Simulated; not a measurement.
Consider the redistribution: `FC[Se][SiH3]` + `BC(=C)C[SiH3]` → `B[Se]CF` + `C=C([SiH3])C[SiH3]`.

Program: an electronic-structure code. Geometries: PBE0-D4/def2-TZVP. ΔE: electronic, gas phase. CCSD(T)/CBS adds triple-zeta CCSD(T) − MP2 to the extrapolated MP2 energy (def2 sets, frozen cores). Functionals use def2-TZVPP. B3LYP here is the variant with VWN-RPA as its local correlation; programs differ in this. For Se outer-core shells are correlated without core-valence functions, which leaves a few kJ/mol of doubt a bond. Scalar relativity is left out up to krypton. Each species was taken in one conformer, which may not be the lowest.

| level | ΔE (kJ/mol) | difference from CCSD(T)/CBS |
| --- | --- | --- |
| PBE-D4 | -13.2 | -2.7 |
| r2SCAN-D4 | -10.6 | -0.1 |
| PBE0-D4 | -9.5 | 1.0 |
| B3LYP-D4 | -8.8 | 1.7 |
| ωB97X-V | -8.1 | 2.4 |
| ωB97M-V | -8.0 | 2.5 |
| B2PLYP | -8.8 | 1.7 |
| PBE | -11.7 | -1.2 |
| r2SCAN | -10.0 | 0.5 |
| PBE0 | -8.1 | 2.4 |
| B3LYP | -6.4 | 4.1 |
| HF/def2-TZVPP | 4.5 | 15.0 |
| MP2/def2-TZVPP | -12.6 | -2.1 |
| SCS-MP2/def2-TZVPP | -10.3 | 0.2 |
| CCSD/def2-TZVPP | -11.6 | -1.1 |
| CCSD(T)/def2-TZVPP | -14.1 | -3.6 |
| HF/def2-QZVPP | 5.1 | 15.6 |
| MP2/def2-QZVPP | -10.3 | 0.2 |
| SCS-MP2/def2-QZVPP | -8.2 | 2.3 |
| HF/CBS(def2) | 5.1 | 15.6 |
| MP2/CBS(def2) | -9.0 | 1.5 |
| CCSD/CBS(def2) | -8.0 | 2.5 |
| CCSD(T)/CBS | -10.5 | 0 |

Largest T1 diagnostic among the species: 0.013.

In def2-TZVPP, CCSD(T) changes the Hartree–Fock value by −18.6 kJ/mol (the triples alone add −2.5 kJ/mol) and MP2 changes it by −17.1 kJ/mol. From PBE to PBE0 (25 % exact exchange), in def2-TZVPP and without D4, ΔE moves by +3.6 kJ/mol.

CCSD(T)/CBS has its own doubt, a few kJ/mol and more with outer-core shells, so smaller differences from it don't rank the levels.

Wall-clock times of runs on species here (8 to 15 atoms): PBE-D4/def2-TZVPP single point (4 runs), 1.8 to 4 s each; B3LYP-D4/def2-TZVPP single point (4 runs), 3.3 to 8.5 s each; wB97X-V/def2-TZVPP single point (4 runs), 4.8 to 11 s each; wB97M-V/def2-TZVPP single point (4 runs), 6.5 to 15 s each; PBE0-D4/def2-TZVP relaxation (4 runs), 25 to 87 s each; PBE0-D4/def2-TZVP vibrational analysis (3 runs), 2.4 to 4.7 min each. They ran on 2 to 4 threads of various AMD EPYC, Arm Neoverse and Intel Xeon processors. The hosts were shared with other jobs. The program was a development build.
